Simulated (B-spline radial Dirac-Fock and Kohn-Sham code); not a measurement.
X-ray scattering factor of Fm⁷²⁺

System: Fm⁷²⁺, configuration 1s2 2s2 2p6 3s2 3p6 3d10.

Input of the calculation (task.json; shells as n, l, electrons):

```json
{"items": [{
  "Z": 100,
  "q": 72,
  "cfg": [[1, 0, 2], [2, 0, 2], [2, 1, 6], [3, 0, 2], [3, 1, 6], [3, 2, 10]],
  "A": 257,
  "rrms": 5.8852,
  "do": ["scatter"],
  "s": [0.0, 0.08, 0.1, 0.12, 0.14, 0.17, 0.21, 0.26, 0.31, 0.38, 0.45, 0.55, 0.66, 0.8, 0.97, 1.18, 1.42, 1.72, 2.08, 2.52, 3.05, 3.69, 4.47],
  "pz": [0, 0.1, 0.2, 0.3, 0.4, 0.5, 0.6, 0.8, 1.0, 1.2, 1.4, 1.6, 1.8, 2.0, 2.5, 3.0, 4.0, 5.0, 7.0, 10.0, 15.0, 20.0, 30.0, 40.0, 60.0, 100.0],
  "hv_scatter": [2000, 5000, 8047.8, 10000, 17479.3, 50000, 100000, 1000000]
}]}
```

Command: `python xray_run.py task.json out`

Level of theory: relativistic Hartree-Fock (Dirac-Fock) wave functions, averaged over the configuration; an atomic code on a B-spline grid. f₀ is the Fourier transform of the spherical electron density, S the Waller-Hartree incoherent function, and s = sin θ/λ. The electron scattering factor follows from the Mott-Bethe formula f_e = 0.023934 Å⁻¹·(Z − f₀)/s².

```tsv
s (Å⁻¹)	f₀	S	f_e (Å)
0	28.000	0.000	–
0.08	27.984	0.014	269.319
0.1	27.974	0.022	172.386
0.12	27.963	0.031	119.731
0.14	27.950	0.043	87.982
0.17	27.926	0.063	59.689
0.21	27.887	0.096	39.137
0.26	27.827	0.146	25.553
0.31	27.755	0.208	17.993
0.38	27.633	0.311	11.995
0.45	27.487	0.434	8.570
0.55	27.239	0.643	5.757
0.66	26.913	0.915	4.016
0.8	26.423	1.323	2.752
0.97	25.723	1.899	1.889
1.18	24.720	2.714	1.294
1.42	23.421	3.751	0.909
1.72	21.636	5.145	0.634
2.08	19.377	6.867	0.446
2.52	16.635	8.916	0.314
3.05	13.624	11.170	0.222
3.69	10.674	13.513	0.157
4.47	8.173	15.858	0.110
```

f₀ starts at the number of electrons, 28, and has fallen to half at s ≈ 2.98 Å⁻¹. The sum of ⟨r²⟩ over the electrons is 0.3477 bohr². For an ion f_e diverges as s goes to zero, because of the net charge.
